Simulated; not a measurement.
All-electron atom: Mn III in [Ar] 3d5 (the NIST ground configuration).

All-electron calculation, non-relativistic Kohn-Sham, LDA (Slater exchange, Perdew-Wang correlation), spin-unpolarised, spherical densities, point nucleus. Program: a radial shooting solver on a logarithmic mesh with Libxc functionals.

Energy parts (hartree):
| part | energy |
|---|---|
| total | -1147.54984 |
| kinetic | 1146.13558 |
| electron-nucleus | -2714.18043 |
| Hartree | 469.48979 |
| exchange-correlation | -48.99478 |

Orbitals (lengths in bohr, moments of r in powers of bohr; <r^-3> diverges for s and p1/2; r(max) is where P^2 peaks; r(90%) holds 90 % of the orbital's charge):
orbital  occ.  eigenvalue (hartree)  r(90%)   r(max)  <r^-3>
1s          2             -234.3595   0.110  0.04061       -
2s          2             -27.51282   0.439   0.2357       -
2p          6             -23.71394   0.407   0.1894   403.9
3s          2              -3.73121    1.29   0.7441       -
3p          6              -2.64618    1.40   0.7546   49.70
3d          5              -0.91050    1.97   0.7545   4.273

The highest occupied level is 3d at -24.776 eV. The density falls to 0.001 e/bohr^3 at r = 3.08 bohr. Virial ratio -V/T = 2.00123. The electron density at the nucleus is 1.051e+04 e/bohr^3. For comparison, the ionisation energy in NIST's Atomic Spectra Database is 33.67 eV (measured). In exact Kohn-Sham theory the highest level is minus the ionisation energy, but local and semilocal functionals leave it too shallow, through self-interaction and a potential that decays too fast; potentials with the right tail come closer.

Beside tabulated values, note that spin-unpolarised runs miss the spin-polarisation part of the exchange energy of open shells.

The run behind this needed 0.07 s of wall time on one thread (processor not recorded).
